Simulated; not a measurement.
Input (RI-MP2/def2-TZVPPD):
A basis named .json is the Basis Set Exchange file of that set.

Input:
```yaml
crystal:
  periodic: [false, false, false]
  atoms:
    - {symbol: Cr, position_ang: [0.22750457, -0.22640572, 0.26140648]}
    - {symbol: O, position_ang: [1.63015709, -0.75506695, -0.19819403]}
    - {symbol: O, position_ang: [-0.48751395, -1.06326647, 1.37790191]}
    - {symbol: Cl, position_ang: [-0.85889733, 1.17531792, -0.92420109]}
basis:
  gaussian:
    orbitals: def2-TZVPPD.json
    fitting: {mean_field: def2-universal-jkfit, correlation: def2-TZVPPD-RIFIT.json}
magnetization: {spin_polarized: true, initial_magnetization: 1}
correlation: {method: mp2, electrons: outside_noble_gas}
```

End of the output:

```
mean field evaluation 8: about -44965.3768 eV, gradient 1.3e0 eV
mean field evaluation 16: about -44968.5892 eV, gradient 9.1e-3 eV
mean field evaluation 32: about -44887.9349 eV, gradient 1.1e2 eV
mean field evaluation 64: about -44960.0608 eV, gradient 4.8e0 eV
mean field evaluation 96: about -44963.4355 eV, gradient 1.1e1 eV
mean field evaluation 128: about -44963.4465 eV, gradient 3.1e0 eV
mean field evaluation 160: about -44968.5883 eV, gradient 1.9e-1 eV
mean field evaluation 192: about -44967.4115 eV, gradient 1.4e-1 eV
mean field evaluation 224: about -44962.7520 eV, gradient 7.0e0 eV
mean field evaluation 256: about -44965.3226 eV, gradient 2.2e-1 eV
mean field -44968.58919989 eV, -1652.5651722913 hartree, gradient 2.6e-6 eV, S^2 2.453388; 19 other end points of the search recorded, 0 dependent functions left out
16 core orbitals not correlated
reference -44968.58919989 eV, -1652.5651722913 hartree; 13, 12 occupied and 169, 170 virtual orbitals, 548 factors
second order -21.19130767 eV of doubles, -0.00000000 eV of singles
Total energy: -44989.78050756 eV, -1653.3439384844 hartree
```

The spin state was set by rule; other spins were not relaxed.

The determinant is spin-contaminated: <S^2> is 2.45 against 0.75 for a pure state.
